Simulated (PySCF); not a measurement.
Series: molecular n-dopants and donors. All species are isolated molecules in the gas phase. Each species was relaxed from one start; no search for lower structures was made at this level. Strings in code marks are SMILES.

The HOMO–LUMO gap from two functionals at the same geometries (B3LYP-D3(BJ)/def2-SVP), both in PySCF: PBE-D3(BJ)/def2-SVP and CAM-B3LYP-D3(BJ)/def2-SVP. 

```tsv
species	PBE-D3(BJ)/def2-SVP (eV)
TTF `C1=CSC(=C2SC=CS2)S1`	2.16
dihydrodimethylphenazine `CN1c2ccccc2N(C)c2ccccc21`	2.88
dipyranylidene `C1=CC(=C2C=COC=C2)C=CO1`	2.36
```

Question: What does CAM-B3LYP-D3(BJ)/def2-SVP give for each?

Answer: 
- TTF `C1=CSC(=C2SC=CS2)S1`: 6.45
- dihydrodimethylphenazine `CN1c2ccccc2N(C)c2ccccc21`: 6.80
- dipyranylidene `C1=CC(=C2C=COC=C2)C=CO1`: 5.89
Over these rows, drawn at random from the members with no instability flagged (it was tested for open shells, ions and some series alone), PBE minus CAM-B3LYP-D3(BJ): mean -3.91 eV, from -4.29 eV to -3.53 eV.
